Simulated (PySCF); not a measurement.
## Cm⁷⁰⁺: ionisation energy

Cm⁷⁰⁺ [Ar] 3d8 [3d3/2^4 3d5/2^4, M_J = 4] → Cm⁷¹⁺ [Ar] 3d7 [3d3/2^4 3d5/2^3, M_J = 9/2], as a difference of total energies. Computed with PySCF 2.14 in an even-tempered Gaussian basis (15 s from 25 bohr⁻², ratio 2.8; 13 p from 33 bohr⁻², ratio 2.8; 8 d from 33 bohr⁻², ratio 2.8; 3 f from 110 bohr⁻², ratio 3), with the two-component X2C-1e Hamiltonian. Correlated levels: [Ne] frozen; the 72 highest virtual spinors dropped. "Screened" scales the spin-orbit matrix elements by Boettger's factors to mimic the two-electron term; Breit and QED terms are absent.

```tsv
method	ionisation energy (eV)
GHF (spin-free)	8721.2
GMP2 (spin-free)	8722.5
GHF (screened spin-orbit)	8627.7
GMP2 (screened spin-orbit)	8628.9
```

Breit and QED terms and the two-electron picture change are absent.

The spin-free rows relax to the high-spin LS determinant and lack the spin-orbit shift.

The labels give the starting determinants; with spin-orbit coupling the two ends relaxed to ⟨J²⟩ = 20.00, ⟨L²⟩ = 13.55, ⟨S²⟩ = 1.87 and ⟨J²⟩ = 24.75, ⟨L²⟩ = 16.76, ⟨S²⟩ = 2.52.

For comparison: 8620 ± 60 eV (theoretical estimate listed by NIST; NIST Atomic Spectra Database, ionization energies).
